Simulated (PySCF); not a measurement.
# Dipole moment and polarisability of `FC(F)(F)c1csnn1`

Compound: C3HF3N2S.
Geometry (GFN2-xTB, Å), atoms numbered from 1 in this order:
```xyz
10
C3HF3N2S angstrom
F     -1.9544   -0.9412   -0.8086
C     -1.3895   -0.1132    0.0772
F     -1.8773   -0.4349    1.2804
F     -1.8408    1.1206   -0.2052
C      0.1056   -0.1648    0.0343
C      0.9517    0.8842   -0.2512
S      2.5428    0.2924   -0.1694
N      2.0048   -1.2245    0.2182
N      0.7595   -1.3131    0.2871
H      0.7065    1.8992   -0.4854
```

Level: B3LYP/def2-SVPD (PySCF), static field, nuclei fixed, core orbitals frozen in the response. The polarisability tensor in these axes (au):

```
x   85.01  4.16 -2.44
y    4.16 67.13 -4.96
z   -2.44 -4.96 48.55
```

Q: Give the principal values, the mean and the anisotropy Δα = √{½[(α1 − α2)² + (α2 − α3)² + (α1 − α3)²]}.

A: Principal values 47.26, 67.17 and 86.26 au; mean 66.90 au = 9.91 Å³ = 11.03 × 10⁻⁴⁰ C²·m²/J; Δα = 33.78 au (50 % of the mean).

Q: What is the dipole moment, and where does it point?

A: (1.91, 3.25, -0.86) D, 3.86 D in size, pointing from the negative to the positive side. Measured along this direction, the outermost atoms are F1 and F3 at the negative end and H10 at the positive end.

Q: Find the Langevin capture rate constant for O2+ (31.990 u) meeting this molecule (153.981 u), k = 2.342 × 10⁻⁹ cm³/s × √(α in Å³ / reduced mass in u).

A: The reduced mass is 26.49 u, so k = 1.43 × 10⁻⁹ cm³/s. The formula leaves out the permanent dipole, which adds to the capture rate.

Q: What depolarisation ratio follows for Rayleigh scattering of linearly polarised light, taking the static tensor?

A: ρ = 3Δα²/(45ᾱ² + 4Δα²) = 3422.8/(201383 + 4563.7) = 0.0166.

Q: Molar refractivity from α?

A: Lorentz–Lorenz: R = (4π/3)N_A α = 2.5225 cm³/(mol·Å³) × 9.91 Å³ = 25.0 cm³/mol, in the limit of long wavelengths.

Geometry: GFN2-xTB; no solvent, vibrations or thermal averaging.

The run behind these numbers computed excited states as well. The run took about 90 s of CPU time (grids of density and orbitals included) (one thread, shared machine).
